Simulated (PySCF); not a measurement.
How PBE and PBE0 compare on the dipole moment of molecules with a metal or metalloid centre.

Values in D, from PySCF. Where two bases are given, the first is that of PBE. PBE0 is a level with its own limits.

| system | basis | PBE | PBE0 | PBE − PBE0 |
|---|---|---|---|---|
| Sn(Me)(Vi)(NH2)2 singlet | def2-TZVP | 1.33 | 1.44 | -0.11 |
| B(F)(Me)(Et) singlet | def2-TZVP | 1.22 | 1.32 | -0.09 |
| C[SiH](C)SB(O)O singlet | def2-TZVP | 1.38 | 1.36 | 0.02 |
| B(OH)(OMe)(OSiH3) singlet | def2-TZVP | 0.60 | 0.55 | 0.05 |
| In(Me)2(Vi) singlet | def2-TZVP | 0.14 | 0.17 | -0.03 |
| OB(O)[CH2][GeH3] singlet | def2-TZVP | 2.50 | 2.67 | -0.17 |
| Zn(SeH)(OSiH3) singlet | def2-TZVP | 1.29 | 1.23 | 0.06 |
| Sn(H)(OH)2(NH2) singlet | def2-TZVP | 1.27 | 1.36 | -0.09 |
| In(H)(Et)(Vi) singlet | def2-TZVP | 0.75 | 0.69 | 0.07 |
| Al(Cl)(Et)(Vi) singlet | def2-TZVP | 2.19 | 2.27 | -0.08 |
| C[SiH2][SiH2][Si](O)(O)O singlet | def2-SVP | 1.42 | 1.39 | 0.03 |
| Sn(Me)2(OEt)(NH2) singlet | def2-SVP | 2.09 | 2.21 | -0.12 |
| O=CCCO[SiH3] singlet | def2-TZVP | 1.63 | 1.72 | -0.08 |
| C[SiH2]C#N singlet | def2-TZVP | 3.94 | 4.01 | -0.08 |
| C[Si](C)(C)c1ccc([SiH3])s1 singlet | def2-SVP | 1.12 | 1.12 | 0.01 |
| C#C[SiH2]c1ccco1 singlet | def2-TZVP | 1.01 | 1.05 | -0.04 |
| Fc1ccccc1[Si](F)(F)F singlet | def2-TZVP | 4.09 | 4.34 | -0.25 |
| OB(O)c1ccccc1 singlet | def2-TZVP | 1.13 | 1.20 | -0.06 |
| COC[SiH2][SeH] singlet | def2-TZVP | 2.09 | 2.16 | -0.07 |
| [CH3][Ga]([CH3])[CH3] singlet | def2-TZVP | 0.00 | 0.00 | 0.00 |
| CC(C)C[SiH2]O singlet | def2-SVP | 1.65 | 1.72 | -0.07 |
| C/C=C\[SiH3] singlet | def2-TZVP | 1.10 | 1.08 | 0.02 |
| c1c[se]c(-c2ccc[se]2)c1 singlet | def2-TZVP | 0.00 | 0.00 | 0.00 |
| CCC[SiH2]N singlet | def2-TZVP | 1.09 | 1.07 | 0.01 |

What do these rows say about the size and sign of the difference from PBE0?

The mean difference from PBE0 is -0.04 D (median -0.05) and the mean absolute one 0.07 D (median 0.06); PBE lies above in 9 and below in 15 of 24 cases. It is closest for c1c[se]c(-c2ccc[se]2)c1 singlet (0.00), [CH3][Ga]([CH3])[CH3] singlet (0.00), C[Si](C)(C)c1ccc([SiH3])s1 singlet (0.01) and furthest off for Fc1ccccc1[Si](F)(F)F singlet (-0.25), OB(O)[CH2][GeH3] singlet (-0.17), Sn(Me)2(OEt)(NH2) singlet (-0.12).
